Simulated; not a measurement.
## Reading a saddle point

A first-order saddle point of C$_{2}$H$_{7}$BO, singlet, PBE0-D4/def2-TZVP, with one imaginary mode of 1545i cm⁻¹:

B1  (-0.566, 1.225, 0.633)
C2  (0.588, 0.124, -0.212)
C3  (-0.040, -1.260, -0.181)
O4  (-0.981, 2.149, -0.158)
H5  (-0.109, 1.197, -0.617)
H6  (-0.730, 0.855, 1.763)
H7  (1.038, 0.316, -1.201)
H8  (1.416, 0.249, 0.492)
H9  (-0.456, -1.483, 0.804)
H10  (0.692, -2.035, -0.415)
H11  (-0.852, -1.336, -0.907)
(Å)

Basis: def2-TZVPP and def2-QZVPP; cores frozen in the correlated methods. Extrapolation: Hartree–Fock as exp(−7.88 √X), correlation as X^−2.97.

(1) Which contacts change along the imaginary mode, and what lies on either side? (Judge from chemistry; the calculation decides.)

(2) Which side is lower, and how far does the saddle lie above each? (An estimate is asked for; the value comes from the calculation.)

T1 diagnostic: at most 0.016.

Answers

(1) By the calculation: The step is C₂H₇BO ([CH3][CH2][BH][OH]) → BHO ([BH][O]) + C₂H₆ (CC), with the molecules in contact on both sides. Shortening one way: C2–H5; lengthening the same way: B1–C2, O4–H5.
```json
{"pair": "C2–H5", "one side (Å)": "2.63", "saddle (Å)": "1.34", "other side (Å)": "1.09"}
{"pair": "B1–C2", "one side (Å)": "1.57", "saddle (Å)": "1.80", "other side (Å)": "3.49"}
{"pair": "O4–H5", "one side (Å)": "0.96", "saddle (Å)": "1.37", "other side (Å)": "3.33"}
```

(2) The calculation gives: The side with B1–C2, O4–H5 short is lower by 37.8 kJ/mol; the saddle lies 260.4 kJ/mol above it and 222.6 kJ/mol above the other (CCSD(T) at an estimated basis limit (MP2 extrapolated from triple and quadruple zeta, plus CCSD(T) − MP2 in triple zeta); electronic energies).

Labels in which every atom is bracketed show which atoms are joined, not bond orders.

For scale, one of the runs: CCSD(T)/def2-TZVPP, 222 basis functions, launched by `dft run in.yaml --threads 4 --pin off --events-out ev --progress --plain --max-ram 9574MiB`. The run took 44 s on 4 CPU threads of an Arm Neoverse V2 (shared host), with 3.7 GiB of host memory at its peak.
